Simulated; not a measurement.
Values are calculated unless marked as measured or tabulated.
W I, 74 electrons, occupied as [Xe] 4f14 5d4 6s2 (the NIST ground configuration). Code: a radial shooting solver on a logarithmic mesh with Libxc functionals. Model: scalar-relativistic Kohn-Sham, HCTH/407, spin-polarised, spherical densities, finite nucleus; open shells are filled with parallel spins first (spin-orbit coupling, left out, can overturn this in heavy ions); Fermi nuclear charge, rms radius 5.3658 fm.

Radial electron density D(r) = 4 pi r^2 rho(r):

```
   r/bohr * D(r) (the largest magnitude, 136, reaches the edge; | marks zero)
0.0006781 | *
0.0009338 |  *
 0.001286 |    *
 0.001757 |      *
 0.002419 |          *
 0.003332 |                *
 0.004588 |                       *
 0.006319 |                              *
 0.008633 |                                     *
  0.01189 |                                        *
  0.01637 |                                      *
  0.02255 |                                   *
  0.03105 |                                      *
  0.04276 |                                                 *
  0.05841 |                                                      *
  0.08044 |                                              *
   0.1108 |                                          *
   0.1526 |                                                 *
   0.2101 |                                       *
    0.287 |                         *
   0.3953 |                              *
   0.5443 |                       *
   0.7496 |          *
    1.032 |      *
     1.41 |   *
    1.942 | *
    2.675 |*
    3.683 *
    5.072 *
    6.929 *
    9.543 *
```

D(r) has 4 maxima, at r = 0.0124, 0.0566, 0.158, 0.418 bohr, and minima at 0.0238, 0.102, 0.294 bohr, inside which lie 1.90, 11.10, 29.82 electrons.

Time and hardware: the run behind this took 0.3 s of wall time on one thread (processor not recorded).
